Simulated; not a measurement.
Consider the homolysis of the C–Si bond: `C[SiH](F)[SiH2]Cl` → `[CH3]`• + `F[SiH][SiH2]Cl`•.

Computed with an electronic-structure code on PBE0-D4/def2-TZVP structures; ΔE is electronic, products minus reactants. CCSD(T)/CBS is the MP2 limit (def2-TZVPP, def2-QZVPP) plus CCSD(T) − MP2 in def2-TZVPP, frozen cores. This one scheme is used for every species. Functionals use def2-TZVPP. Open shells (•) are unrestricted, without spin–orbit coupling. Each species was taken in one conformer, which may not be the lowest.

`C[SiH](F)[SiH2]Cl`:

```xyz
11

C     0.823    1.388    0.585
Si   -0.657    0.575   -0.187
F    -0.970    1.267   -1.606
Si   -0.283   -1.715   -0.541
Cl    0.161   -2.497    1.324
H     0.630    2.447    0.769
H     1.702    1.301   -0.056
H     1.049    0.909    1.542
H    -1.864    0.749    0.665
H    -1.468   -2.440   -1.066
H     0.877   -1.984   -1.429
```

`[CH3]`•:

```xyz
4

C     0.000    0.000    0.000
H    -0.197   -0.957   -0.460
H    -0.129    0.123    1.065
H     0.325    0.834   -0.605
```

`F[SiH][SiH2]Cl`•:

Cartesian coordinates in Å:
```
F -1.591 -1.702 -0.891
Si -0.126 -1.040 -0.965
Si 0.202 0.474 0.794
Cl 2.036 1.326 0.390
H 0.005 -0.397 -2.306
H -0.808 1.561 0.877
H 0.281 -0.222 2.101
```

(1) What is ΔE at CCSD(T)/CBS? (Best estimate.)

(2) What do these levels give: r2SCANh-D4, ωB97X-V, CAM-B3LYP, RPA@PBE/def2-TZVPP, MP2/def2-TZVPP, MP2/CBS(def2)? (Estimate.)

(3) What do rigid-rotor, harmonic-oscillator terms from PBE0-D4/def2-TZVP frequencies (298.15 K, 1 bar) make of the CCSD(T)/CBS value? (An estimate is asked.)

Largest T1 diagnostic among the species: 0.014.

Answers

(1) The program gave: +399.4 kJ/mol.

(2) The calculation gave: r2SCANh-D4 368.6, ωB97X-V 402.3, CAM-B3LYP 378.5, RPA@PBE/def2-TZVPP 376.7, MP2/def2-TZVPP 402.9, MP2/CBS(def2) 412.4 kJ/mol.

(3) Computed: ΔZPE = -21.4 kJ/mol, ΔH = +383.5 kJ/mol, ΔS = 160 J/(mol·K), ΔG = +335.6 kJ/mol. Open shells count their whole term as degenerate. Modes under 50 cm⁻¹ make the entropy rough.

The D4 term adds +11.5 kJ/mol with B3LYP and +6.5 kJ/mol with PBE0; it sums over pairs of atoms, weighted by their polarisabilities, and B3LYP, whose exchange is more repulsive, gets the larger term. Leaving LDA and LC-ωPBE aside and taking each functional with its dispersion term where it has one, the values, not all of them listed here, spread over 34.3 kJ/mol, from r2SCAN-D4 to ωB97M-V. LDA lies +65.9 kJ/mol from PBE without D4, its usual overbinding. From BLYP to BHLYP (50 % exact exchange), in def2-TZVPP and without D4, ΔE moves by +13.1 kJ/mol.

B3LYP here is the variant with VWN-RPA as its local correlation; programs differ in this.

Wall times of runs on species here (4 to 11 atoms): LC-wPBE/def2-TZVPP single point, 2.6 s on 4 threads; r2SCAN-D4/def2-TZVPP single point (3 runs), 0.9 to 14 s each on 2 to 4 threads; B97M-V/def2-TZVPP single point (3 runs), 1.1 to 22 s each on 2 to 4 threads; wB97M-V/def2-TZVPP single point (3 runs), 1.4 to 29 s each on 2 to 4 threads; PBE0-D4/def2-TZVP relaxation (3 runs), 1.4 to 85 s each on 2 to 4 threads; PBE0-D4/def2-TZVP vibrational analysis (3 runs), 3.1 s to 4.7 min each on 2 to 4 threads. The processor was Intel Xeon at 2.8 GHz (where recorded). Some hosts were shared, so the times are rough. The program was a development build.
